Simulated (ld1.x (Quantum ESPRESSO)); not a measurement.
**U: what ld1.x (Quantum ESPRESSO) 7.5 does with a changed input**

Command:

```bash
ld1.x < U.in > U.out
```

Input:

```
&input
   title='U', zed=92., rel=2, dft='PBE', iswitch=3,
   config='[Rn] 5f3 6d1 7s0 7p0', rel_dist='average',
   nld=7, rlderiv=4.05, eminld=-3.0, emaxld=5.0, deld=0.02
 /
 &inputp
   pseudotype=3, lpaw=.true., tm=.true., lloc=-1, rcloc=3.40,
   nlcc=.true., new_core_ps=.true., rcore=0.70,
   which_augfun='BESSEL', rmatch_augfun=0.80,
   file_pseudopw='U.UPF', file_wfcaegen='ae.wfc', file_wfcncgen='nc.wfc', file_beta='beta', file_chi='chi', file_wfcusgen='us.wfc'
 /
8
7S  1  0   0.00   0.00  2.85  3.75  0.0
7S  1  0   0.00  -0.45  2.85  3.75  0.0
7P  2  1   0.00   0.00  2.60  3.60  0.0
7P  2  1   0.00   0.30  2.60  3.60  0.0
6D  3  2   1.00   0.00  2.90  3.30  0.0
6D  3  2   0.00  -0.10  2.90  3.30  0.0
5F  4  3   3.00   0.00  0.95  1.25  0.0
5F  4  3   0.00  -0.50  0.95  1.25  0.0
 &test
   configts(1)='6d1 7s0 7p0'
 /
```

Output (end):

```
     Wfc 5F LC norm =  0.99971424 SC norm =  0.00028569 missing  0.00000008
     Speed at rcutus      2.491 a.u.,  v/c =  0.018176,  (v/c)^2 =  0.00033035
      Wfc-us  7S rcutus= 3.774  Estimated cut-off energy=     3.38 Ry
      Wfc-us  7S rcutus= 3.774  Estimated cut-off energy=     4.83 Ry
      Wfc-us  7P rcutus= 3.590  Estimated cut-off energy=     5.70 Ry
      Wfc-us  7P rcutus= 3.590  Estimated cut-off energy=     5.43 Ry
      Wfc-us  7P rcutus= 3.590  Estimated cut-off energy=     7.74 Ry
      Wfc-us  7P rcutus= 3.590  Estimated cut-off energy=     6.81 Ry
      Wfc-us  6D rcutus= 3.331  Estimated cut-off energy=    10.57 Ry
      Wfc-us  6D rcutus= 3.331  Estimated cut-off energy=    10.51 Ry
      Wfc-us  6D rcutus= 3.331  Estimated cut-off energy=    17.85 Ry
      Wfc-us  6D rcutus= 3.331  Estimated cut-off energy=    17.18 Ry
      Wfc-us  5F rcutus= 1.256  Estimated cut-off energy=    97.82 Ry
      Wfc-us  5F rcutus= 1.256  Estimated cut-off energy=    97.64 Ry
      Wfc-us  5F rcutus= 1.256  Estimated cut-off energy=    99.75 Ry
      Wfc-us  5F rcutus= 1.256  Estimated cut-off energy=    99.33 Ry

     Required augmentation: BESSEL   radius:    0.800000
     Suggested rho cutoff for augmentation: 240.91 Ry

     Estimated PAW energy = -962.182677 Ryd

     ------------------- End of pseudopotential generation -------------------

     Computing logarithmic derivative in   4.04298

       Warning: n=3, l=2 expected 0 nodes, found 2
       Setting wfc to zero for this iteration
       (This warning will only be printed once per wavefunction)

       Zero norm: self consistency problem; state:  1 (l=  2, j=1.5)
       Zero norm: self consistency problem; state:  2 (l=  2, j=2.5)
       Zero norm: self consistency problem; state:  1 (l=  2, j=1.5)
       Zero norm: self consistency problem; state:  2 (l=  2, j=2.5)
       Zero norm: self consistency problem; state:  1 (l=  2, j=1.5)
       Zero norm: self consistency problem; state:  2 (l=  2, j=2.5)

 %%%%%%%%%%%%%%%%%%%%%%%%%%%%%%%%%%%%%%%%%%%%%%%%%%%%%%%%%%%%%%%%%%%%%%%%%%%%%%
     Error in routine run_pseudo (1):
     Errors in PS-KS equation
 %%%%%%%%%%%%%%%%%%%%%%%%%%%%%%%%%%%%%%%%%%%%%%%%%%%%%%%%%%%%%%%%%%%%%%%%%%%%%%

     stopping ...
```

This input was made by a single change from one that runs to its end. What was changed?

The change: 5f left out of the test configuration. The program stops in the test that follows the generation: "run_pseudo: Errors in PS-KS equation".

Run times: of two timed runs behind this (1 unconverged or failed), the shorter lasted 1.5 s of wall time and the longer 3.4 s, on one thread (processor not recorded).
